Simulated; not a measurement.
A set of 12 reactions (group exchange), with CCSD(T)/CBS values in kJ/mol:

| reaction | ΔE |
| --- | --- |
| `NB(F)[SiH3]` + `CC(=N)C[SiH3]` → `NB([SiH3])C[SiH3]` + `CC(=N)F` | 126.7 |
| `B[SiH2]B(C)[SiH3]` + `CCCF` → `B[SiH2]CF` + `CCB(C)[SiH3]` | -2.6 |
| `B/N=C(/O)[SiH3]` + `C[SiH]([AlH2])Cl` → `C[Si]([AlH2])([SiH3])Cl` + `BN=CO` | -15.4 |
| `FB(S)S` + `C=NC(=N)OC` → `COB(S)S` + `C=NC(=N)F` | 43.6 |
| `C[Se][InH2]` + `C[CH](F)[AlH2]` → `CC[CH](F)[AlH2]` + `[SeH][InH2]` | -13.7 |
| `O[SiH](O)O[Si](F)(F)F` + CH₄ → `C[Si](F)(F)F` + `O[SiH](O)O` | 122.3 |
| `O=C[SiH2]CS` + `[OH][Zn][SiH3]` → `O=C[SiH2][Zn][OH]` + `[SiH3]CS` | 1.7 |
| `[CH3][V]([NH2])(=[O])[F]` + `CCCNC` → `[CH3][V]([CH3])(=[O])[F]` + `CNCCN` | 134.1 |
| `N=C(O)[NH][AlH2]` + `CO[SiH2]S` → `[AlH2][O][SiH2]S` + `CNC(=N)O` | -90.9 |
| `O[SiH]1C[Se]1` + CH₄ → `C[SiH]1C[Se]1` + H₂O | 88.1 |
| `C[O][Ge]([F])([F])[SeH]` + `[CH3][GaH][F]` → `[CH3][Ga]([F])[SeH]` + `C[O][GeH]([F])[F]` | -57.8 |
| `[CH3][Ge]([OH])([OH])[OH]` + `Oc1cccnc1` → `[OH][Ge]([OH])([OH])[OH]` + `Cc1cccnc1` | -76.6 |

Program: an electronic-structure code. Geometries: PBE0-D4/def2-TZVP. ΔE: electronic, gas phase. CBS: MP2 limit from def2 TZ/QZ plus the TZ coupled-cluster correction, frozen cores. This one scheme is used for every species. DFT in def2-TZVPP. B3LYP here is the variant with VWN-RPA as its local correlation; programs differ in this. def2 core potentials past Kr. For Ga, Ge, In, Se, V outer-core shells are correlated without core-valence functions, which leaves a few kJ/mol of doubt a bond. Scalar relativity is left out up to krypton. One conformer a species, not always the lowest.

(1) Give the mean, mean absolute and largest difference (level minus CCSD(T)/CBS, kJ/mol) for: PBE-D4, r2SCAN-D4, PBE0-D4, B3LYP-D4, ωB97M-V, B2PLYP, r2SCAN, B3LYP, MP2/def2-TZVPP, CCSD(T)/def2-TZVPP, HF/def2-QZVPP, MP2/def2-QZVPP, SCS-MP2/def2-QZVPP, MP2/CBS(def2). (An estimate is asked.)

The largest T1 diagnostic in the set is 0.032, for `[CH3][V]([NH2])(=[O])[F]` (customary mark 0.02).

CCSD(T)/CBS is a level of theory with its own doubt, and the functionals carry their triple-zeta basis error, so these figures describe this set and don't rank the functionals.

Answers

(1) The program gave:
| level | mean | mean absolute | largest |
| --- | --- | --- | --- |
| PBE-D4 | -0.5 | 8.1 | 19.2 |
| r2SCAN-D4 | 0.6 | 4.3 | -11.2 |
| PBE0-D4 | -1.5 | 5.6 | -12.1 |
| B3LYP-D4 | 1.4 | 3.4 | 8.5 |
| ωB97M-V | -0.8 | 4.0 | -7.5 |
| B2PLYP | 1.5 | 2.4 | 9.9 |
| r2SCAN | 0.6 | 4.4 | -10.8 |
| B3LYP | 1.0 | 3.8 | 11.8 |
| MP2/def2-TZVPP | 0.9 | 3.2 | 12.3 |
| CCSD(T)/def2-TZVPP | 0.2 | 1.2 | 2.5 |
| HF/def2-QZVPP | -0.3 | 9.9 | 22.4 |
| MP2/def2-QZVPP | 0.8 | 3.4 | 11.6 |
| SCS-MP2/def2-QZVPP | 0.7 | 3.6 | -7.1 |
| MP2/CBS(def2) | 0.7 | 3.3 | 11.3 |

Wall-clock times of runs on species here (3 to 16 atoms): PBE-D4/def2-TZVPP single point (47 runs), 0.25 to 17 s each on 2 to 4 threads, plus one NVIDIA H100 GPU for 3 of the runs; r2SCAN-D4/def2-TZVPP single point (47 runs), 0.45 to 19 s each on 2 to 4 threads, plus one NVIDIA H100 GPU for 3 of the runs; MP2/def2-QZVPP single point (40 runs), 4.2 to 67 s each on 2 to 4 threads, plus one NVIDIA H100 GPU for 4 of the runs; PBE0-D4/def2-TZVP vibrational analysis (34 runs), 0.8 s to 7.5 min each on 2 to 4 threads, plus one NVIDIA H100 GPU for 4 of the runs. They ran on various AMD EPYC, Arm Neoverse and Intel Xeon processors (where recorded). Some hosts and some GPUs were shared, so the times are rough. The program was a development build.
